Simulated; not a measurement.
Ideal-gas functions of `F[CH](F)[GeH3]` at 298.15 K and 1 bar, from a frequency run at PBE0-D4/def2-TZVP.

Molar mass 126.65 g/mol, point group Cs (symmetry number 1), electronic degeneracy 1, moments of inertia 57.029, 190.386, 231.363 u Å². Harmonic wavenumbers (cm⁻¹, unscaled): 97, 207, 255, 441, 554, 565, 708, 807, 872, 878, 1083, 1126, 1327, 1362, 2169, 2178, 2189, 3056.

Use S(trans) = R[1.5 ln M + 2.5 ln T − 1.1517]; rotational temperatures θ = 24.2544 K / I; S(rot) = R[ln(√π/σ · √(T³/θAθBθC)) + 1.5]; for each mode x = 1.438777 ν̃/T, S = R[x/(eˣ − 1) − ln(1 − e⁻ˣ)] and H = RT x/(eˣ − 1); 1 cm⁻¹ = 0.0119627 kJ/mol; R = 8.31446 J/(mol·K).

By hand: the entropy, in J/(mol·K).

Translation 169.2. Rotation: θ = 0.4253, 0.1274, 0.1048 K, giving 109.8. Vibration, mode by mode: 14.70, 8.66, 7.10, 3.45, 2.24, 2.15, 1.24, 0.84, 0.65, 0.64, 0.28, 0.23, 0.10, 0.09, 0.00, 0.00, 0.00, 0.00, in all 42.4. Electronic 0.0. Sum 321.4 J/(mol·K).

By hand: H − E and G − E in kJ/mol, counted from the electronic energy.

Zero-point energy ½ × 19874 × 0.0119627 = 118.9; thermal vibration 7.3; translation, rotation and pV give 4 RT = 9.9. H − E = 136.1 kJ/mol, and G − E = 136.1 − 298.15 × 321.4/1000 = 40.3 kJ/mol.

Vibration gives 13 % of the entropy, 14.7 J/(mol·K) of it from the mode under 150 cm⁻¹: soft modes count most, and the harmonic formula is weakest for them.

Wall times of runs on this molecule (8 atoms): PBE0-D4/def2-TZVP relaxation, 28 s; PBE0-D4/def2-TZVP vibrational analysis, 2.2 min. They ran on 2 threads of Arm Neoverse V1. The hosts were shared with other jobs. The program was a development build.
